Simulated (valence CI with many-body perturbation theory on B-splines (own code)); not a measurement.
## Questions on Sg65+

Level of theory: valence CI with perturbative core correlation (CI+MBPT): five valence electrons over a frozen Dirac-Fock core [Kr], a basis of 7 s, 7 p, 8 d, 6 f, 4 g, 1 h functions for each j, with the one-electron correlation potential Σ1, the two-electron term Σ2, the three-electron term Σ3, Breit, model QED; selected CI, second order for the rest (own B-spline code, finite nucleus).

The last digits are not significant, and no measured levels were compared; by estimate large intervals hold to a few tenths of a per cent, small ones and those within an open d or f shell to about a per cent. The list stops below the first excitations out of the core. Only levels of the ground parity were solved; by the run's estimate the other parity begins above the list, which can be wrong where configurations are misplaced.

Levels are named by their leading jj configuration (3d3/2^4 stands for four electrons in 3d with j = 3/2), which in mixed levels can hold well under half, so a name can repeat and another be missing.

Rates and lifetimes use the calculated energies. Strong lines usually hold to 10 to 20 %, long lifetimes can be off by a factor of two.

**Question.** What is the ground level?

**Answer.** (4d3/2^4 4d5/2) J=5/2, composition 28 % 4d5 2D + 21 % 4d5 4P + 21 % 4d5 2F, g = 1.217.

**Question.** How well does LS coupling describe the low levels?

**Answer.** Among the lowest 12 levels the leading LS term, summed over configurations, holds 41 % on average. For single configurations the figures are 41 % in LS and 99 % in jj coupling. Terms mix most in the J = 5/2 level at 887010 cm⁻¹, where the leading one holds 28 %.

**Question.** What is the ionisation energy?

**Answer.** 4538.6 eV; NIST lists 4540 ± 30 eV (theoretical).

Cost: the run behind this needed 2.2 min on one thread of Arm Neoverse N1. The host was shared, so the time is rough.
